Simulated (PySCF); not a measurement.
H$_{3}$O$_{3}$Ti, charge +1, singlet, at a GFN2-xTB geometry of the parent state (such geometries of metal compounds can be far from the true shape) (the multiplicity is a formal guess).

Input for PySCF:
```python
from pyscf import gto, scf, dft

mol = gto.M(
    atom='''
Ti   -0.000000    0.000000   -0.000000
O     1.489087   -0.021143   -0.870792
H     2.314539   -0.497079   -0.737536
O    -0.188850   -0.976431    1.409618
H    -0.921357   -1.103444    2.020309
O    -1.300237    0.997575   -0.538826
H    -1.393182    1.600523   -1.282773
''',
    basis='6-31g',
    charge=1,
    spin=0,
    verbose=4,
)

mf = dft.RKS(mol)
mf.xc = 'r2scan'
mf.kernel()
```

Q: What does this run give for the nuclear repulsion energy, HOMO-LUMO gap, HOMO energy, total energy, Mulliken (on the basis functions themselves) charges in atom order?

A: 
```
Property                                                                                                                       Result
------------------------------------------------------------------  -----------------------------------------------------------------
nuclear repulsion energy                                                                                                  230.6733 Eh
HOMO-LUMO gap                                                                                                                 4.54 eV
HOMO energy                                                                                                                 -14.29 eV
total energy                                                                                                            -1076.5708 Eh
Mulliken (on the basis functions themselves) charges in atom order  Ti1 1.56, O2 -0.67, H3 0.48, O4 -0.67, H5 0.48, O6 -0.67, H7 0.48
```
